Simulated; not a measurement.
All-electron atom: Rf4+ in [Rn] 5f14.

All-electron calculation, scalar-relativistic Kohn-Sham, BLYP, spin-polarised, spherical densities, finite nucleus; Fermi nuclear charge, rms radius 5.95 fm (estimated from 0.836 A^(1/3) + 0.57 fm). Program: a radial shooting solver on a logarithmic mesh with Libxc functionals.

Energy parts (hartree):
part                       energy
total                 -38459.5737
kinetic                48102.8027
electron-nucleus      -99855.6383
Hartree                13886.1690
exchange-correlation    -592.9072

Orbitals (lengths in bohr, moments of r in powers of bohr; r(max) is where P^2 peaks):
| orbital | occ. | eigenvalue (hartree) | <r^2> | r(max) |
|---|---|---|---|---|
| 1s | 2 | -5795.221 | 0.0001811 | 0.006353 |
| 2s | 2 | -1139.990 | 0.002660 | 0.03947 |
| 2p | 6 | -898.6565 | 0.002576 | 0.03521 |
| 3s | 2 | -299.7768 | 0.01713 | 0.1129 |
| 3p | 6 | -234.5583 | 0.01949 | 0.1190 |
| 3d | 10 | -188.4742 | 0.01645 | 0.09803 |
| 4s | 2 | -82.71354 | 0.07717 | 0.2503 |
| 4p | 6 | -61.52995 | 0.09386 | 0.2739 |
| 4d | 10 | -43.96674 | 0.1013 | 0.2764 |
| 4f | 14 | -26.66965 | 0.09406 | 0.2349 |
| 5s | 2 | -20.66850 | 0.3083 | 0.5050 |
| 5p | 6 | -13.78550 | 0.4036 | 0.5694 |
| 5d | 10 | -7.64856 | 0.5373 | 0.6317 |
| 5f | 14 | -2.05921 | 1.036 | 0.7413 |
| 6s | 2 | -4.25461 | 1.441 | 1.045 |
| 6p | 6 | -2.62161 | 2.280 | 1.275 |

The highest occupied level is 5f at -56.034 eV. Summed over all electrons, <r^2> = 42.85 bohr^2, which gives a Langevin (diamagnetic) susceptibility term of -33.9 x 10^-6 cm^3/mol. The electron density at the nucleus is 1.952e+07 e/bohr^3 (large components only). The density falls to 0.001 e/bohr^3 at r = 3.06 bohr. For comparison, the ionisation energy in NIST's Atomic Spectra Database is 64 eV (theoretical). In exact Kohn-Sham theory the highest level is minus the ionisation energy, but local and semilocal functionals leave it too shallow, through self-interaction and a potential that decays too fast; potentials with the right tail come closer.

Beside tabulated values, note that scalar-relativistic runs lack spin-orbit coupling.

The run behind this took 0.39 s (wall time) on one thread (processor not recorded).
